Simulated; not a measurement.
Problem. The mean radii <r> (bohr) of the occupied orbitals of an atom or ion are listed with their occupations. All-electron calculation, Dirac Kohn-Sham, PBEsol, spin-unpolarised, spherical densities, point nucleus. Program: a radial shooting solver on a logarithmic mesh with Libxc functionals.

orbital  occ.       <r>
1s1/2       2  0.009007
2s1/2       2   0.03704
2p1/2       2   0.02853
2p3/2       4   0.04282
3s1/2       2   0.09919
3p1/2       2   0.09171
3p3/2       4    0.1172
3d3/2       4   0.09967
3d5/2       6    0.1064
4s1/2       2    0.2133
4p1/2       2    0.2093
4p3/2       4    0.2554
4d3/2       4    0.2463
4d5/2       6    0.2581
4f5/2       6    0.2369
4f7/2       8    0.2424
5s1/2       2    0.4196
5p1/2       2    0.4263
5p3/2       4    0.5149
5d3/2       4    0.5399
5d5/2       6    0.5649
6s1/2       2    0.8377
6p1/2       2    0.8875
5f5/2       6    0.6348
5f7/2       8    0.6495
6p3/2       4     1.104
6d3/2       4     1.343
6d5/2       5     1.430
7s1/2       2     1.905
7p1/2       2     2.226
7p3/2       2     3.026
7d3/2       1     7.896

Name the element and its charge. Open shells, if any, fill j = l - 1/2 first.

Solution. Z = 116, livermorium, charge 0: Lv in [Rn] 5f14 6d9 7s2 7p4 7d1. The 1s radius gives Z: for a bare nucleus <r> = (2 gamma + 1)/(2Z) with gamma = sqrt(1 - (Z/c)^2), 0.0089 bohr for Z = 116, and screening makes it slightly larger (0.009007 here). The occupations add up to 116, and the charge is Z minus that.

Timing: the run behind this took 0.26 s of wall time on one thread (processor not recorded).
